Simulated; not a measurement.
Ionisation ladder of polonium, from Po I to Po V. Each ion is in the ground configuration listed by NIST, and IE = E(next ion) - E(this ion). Calculated with a radial shooting solver on a logarithmic mesh with Libxc functionals: Dirac Kohn-Sham, PBE, spin-unpolarised, spherical densities, finite nucleus; open shells are shared between the two j in proportion to 2j + 1; Fermi nuclear charge, rms radius 5.5628 fm.

species,configuration,"IE, Delta-SCF (eV)",-e(HOMO) (eV),HOMO,<r> HOMO (bohr),"IE, NIST (eV)",kind,error (eV)
Po I,[Hg] 6p4,9.389,4.988,6p3/2,2.95,8.418,exp.,+0.971
Po II,[Hg] 6p3,17.200,12.216,6p3/2,2.72,19,semi-emp.,-2.100
Po III,[Hg] 6p2,25.752,20.296,6p3/2,2.55,27,semi-emp.,-1.548
Po IV,[Hg] 6p1,34.887,29.015,6p3/2,2.43,36,theory,-1.113
Po V,[Hg],59.612,53.785,6s1/2,1.89,57,theory,+2.612

Reference values: NIST Atomic Spectra Database (exp. = measured, semi-emp. = semi-empirical, theory = theoretical value adopted there). Errors are taken from the NIST values before rounding. The ionisation energy per charge of the ion left behind rises most, in proportion, at Po V ([Hg]), from 8.722 to 11.922 eV. Against the entries that are not theoretical the mean signed error is -1.7 % and the largest +11.5 %. Spin polarisation and multiplet splitting are left out, so open shells lie too high by an amount that depends on their filling. Sharing an open shell by 2j + 1 raises it above the true ground level by a part of the spin-orbit splitting, which enters the differences from NIST.

Beside tabulated values, note that spin-unpolarised runs miss the spin-polarisation part of the exchange energy of open shells.

Time and hardware: 6 timed runs behind this took 0.15 to 2.8 s of wall time each (median 0.17 s), on one thread (processor not recorded).
